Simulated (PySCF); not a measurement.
# Radial density of Fr⁶³⁺ (francium, charge +63)

r2SCAN0, [Ar] 3d6, high-spin 5D determinant. Calculation: PySCF 2.14, in an uncontracted even-tempered set (17 s from 18 bohr⁻², ratio 2.5; 13 p from 24 bohr⁻², ratio 2.5; 7 d from 24 bohr⁻², ratio 2.5; 4 f from 90 bohr⁻², ratio 2.7; 3 g from 140 bohr⁻², ratio 2.7); the spin-free X2C one-electron Hamiltonian (Gaussian nucleus).

| r (bohr) | 4πr²ρ (e/bohr) | 4πr²(ρα − ρβ) |
| --- | --- | --- |
| 0.0127 | 118.7 | 0.0156 |
| 0.0213 | 108.2 | 0.2308 |
| 0.0359 | 150.2 | 2.1358 |
| 0.0604 | 134.7 | 11.8140 |
| 0.102 | 100.4 | 29.5899 |
| 0.171 | 86.71 | 20.0546 |
| 0.287 | 7.093 | 1.5163 |
| 0.483 | 0.02340 | 0.0061 |

Densities and radii are taken from the X2C orbitals without a picture-change correction, which distorts them close to the nucleus.

Spin-orbit coupling is strong in this species (close to jj coupling), so the high-spin LS determinant is a model state, not a physical level.
